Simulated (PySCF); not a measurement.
The numbers are results of B3LYP-D3(BJ)/def2-TZVP // PBE-D3(BJ)/def2-SVP in PySCF, not measurements. Isolated molecules, 0 K electronic values unless said otherwise. One relaxed conformer stands for a flexible species; it need not be the lowest. B3LYP has the VWN-RPA correlation part, as in Gaussian. 

Reference species: [Zn(CH3)(Cl)] (neutral, multiplicity 1).

```yaml
mean_distance_from_the_central_atom_to_its_bonded_neighbours: 2.027 Å
HOMO: -8.36 eV
coordination_number: 2
charge on the central atom (Mulliken): 0.45 e
```

Changed species: [Zn(CH3)(N(CH3)2)] (Y = N(CH3)2; the reference has Y = Cl).

**Question.** What does the change do to the mean distance from the central atom to its bonded neighbours, HOMO, coordination number and charge on the central atom (Mulliken)?

**Answer.** the mean distance from the central atom to its bonded neighbours drops by 0.147 Å, to 1.880 Å; the HOMO rises by 2.99 eV, to -5.37 eV; the coordination number stays essentially unchanged; the charge on the central atom (Mulliken) falls by 0.16 e, to 0.29 e.
